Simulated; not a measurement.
A set of 12 reactions (redistribution), with CCSD(T)/CBS values in kJ/mol:

```
                                                                                                     reaction      ΔE
                              `[CH3][SnH]([F])[BH]Cl` + `[SH][GaH2]` → `Cl[BH][GaH2]` + `[CH3][SnH]([F])[SH]`    40.2
                                     `O[SiH](O)[SiH2]F` + `NC(O)N[SiH3]` → `O[SiH](O)[SiH](O)F` + `NCN[SiH3]`  -150.1
                          `S[SiH2][CH2][GeH3]` + `O[SiH2]O[SiH2]O` → `O[SiH2]O[SiH2]S` + `O[SiH2][CH2][GeH3]`     8.8
                              `[NH2][Zr]([OH])([OH])[Cl]` + `N[Si]Br` → `[OH][Zr]([OH])([Cl])[Br]` + `N[Si]N`   -60.0
                     `O[SiH](Cl)[GeH2][Cl]` + `C=C[SiH](C)O` → `C=C[Si@H](O)[Si@@H](O)Cl` + `[CH3][GeH2][Cl]`    32.0
                                     `O[SiH](O)[SiH2]F` + `C=[CH][GeH3]` → `C=C[SiH2][SiH](O)O` + `[F][GeH3]`    57.7
          `S[SiH2][CH2][GeH3]` + `[OH][Zr]([F])([Cl])[Cl]` → `O[SiH2][CH2][GeH3]` + `[F][Zr]([SH])([Cl])[Cl]`    14.7
                   `F[SiH2]C[SiH2]F` + `[CH3][AlH][NH][SiH2]C` → `C[SiH2]N[SiH2]F` + `[CH3][AlH][CH2][SiH2]F`    20.7
               `O[SiH2][NH][GeH3]` + `N[Si@H](F)N[Si@H](N)F` → `F[SiH2][NH][GeH3]` + `N[Si@H](O)N[Si@@H](N)F`    -6.6
`[CH3][Mo](=[NH])(=[NH])[NH2]` + `[OH][Sc]([OH])[Cl]` → `[NH]=[Mo](=[NH])([NH2])[Cl]` + `[CH3][Sc]([OH])[OH]`    97.3
                                        `O[SiH2][NH][GeH3]` + `CCC[SiH3]` → `O[SiH2]CC[SiH3]` + `C[NH][GeH3]`   127.6
                                                `[CH3][SnH2][NH][SiH3]` + `CBN` → `[SiH3][NH][SnH3]` + `CBNC`    68.5
```

Gas-phase electronic energies from the program, PBE0-D4/def2-TZVP geometries. CBS: MP2 limit from def2 TZ/QZ plus the TZ coupled-cluster correction, frozen cores. This one scheme is used for every species. Functionals use def2-TZVPP. B3LYP here is the variant with VWN-RPA as its local correlation; programs differ in this. def2 core potentials past Kr. For Br, Ga, Ge, Mo, Sc, Sn, Zr outer-core shells are correlated without core-valence functions, which leaves a few kJ/mol of doubt a bond. Scalar relativity is left out up to krypton. Each species was taken in one conformer, which may not be the lowest.

Q: Give the mean, mean absolute and largest difference (level minus CCSD(T)/CBS, kJ/mol) for: PBE-D4, r2SCAN-D4, PBE0-D4, ωB97X-V, ωB97M-V, B2PLYP, PBE0, B3LYP, HF/def2-TZVPP, MP2/def2-TZVPP, CCSD/def2-TZVPP, HF/CBS(def2), MP2/CBS(def2), CCSD/CBS(def2). (An estimate is asked.)

A: the program gave:
| level | mean | mean absolute | largest |
| --- | --- | --- | --- |
| PBE-D4 | -1.7 | 6.0 | -15.3 |
| r2SCAN-D4 | -0.9 | 2.8 | -8.5 |
| PBE0-D4 | -1.2 | 4.0 | -10.1 |
| ωB97X-V | -0.4 | 4.1 | -10.4 |
| ωB97M-V | 0.3 | 3.5 | -7.2 |
| B2PLYP | -0.9 | 1.6 | -6.9 |
| PBE0 | -1.1 | 3.5 | -10.4 |
| B3LYP | -0.9 | 2.7 | -11.2 |
| HF/def2-TZVPP | 0.4 | 6.2 | 17.8 |
| MP2/def2-TZVPP | -0.7 | 2.9 | -7.7 |
| CCSD/def2-TZVPP | 0.5 | 2.9 | 9.2 |
| HF/CBS(def2) | -0.1 | 6.2 | 17.1 |
| MP2/CBS(def2) | -0.7 | 3.3 | -13.9 |
| CCSD/CBS(def2) | 0.5 | 1.2 | 3.0 |

The largest T1 diagnostic in the set is 0.022, for `[CH3][Mo](=[NH])(=[NH])[NH2]` (customary mark 0.02).

CCSD(T)/CBS is a level of theory with its own doubt, and the functionals carry their triple-zeta basis error, so these figures describe this set and don't rank the functionals.

Wall times of runs on species here (5 to 15 atoms): PBE-D4/def2-TZVPP single point (44 runs), 0.85 to 4.2 s each on 2 to 4 threads, plus one NVIDIA H100 GPU for 5 of the runs; r2SCAN-D4/def2-TZVPP single point (44 runs), 1.5 to 8.5 s each on 2 to 4 threads, plus one NVIDIA H100 GPU for 5 of the runs; wB97X-V/def2-TZVPP single point (44 runs), 2.6 to 14 s each on 2 to 4 threads, plus one NVIDIA H100 GPU for 5 of the runs; wB97M-V/def2-TZVPP single point (44 runs), 3.5 to 21 s each on 2 to 4 threads, plus one NVIDIA H100 GPU for 5 of the runs; PBE0-D4/def2-TZVP relaxation (44 runs), 6 s to 2.2 min each on 2 to 4 threads, plus one NVIDIA H100 GPU for 5 of the runs; PBE0-D4/def2-TZVP vibrational analysis (36 runs), 27 s to 5.7 min each on 2 to 4 threads, plus one NVIDIA H100 GPU for one of the runs. They ran on various AMD EPYC, Arm Neoverse and Intel Xeon processors (where recorded). Some hosts and some GPUs were shared, and the program was a development build.
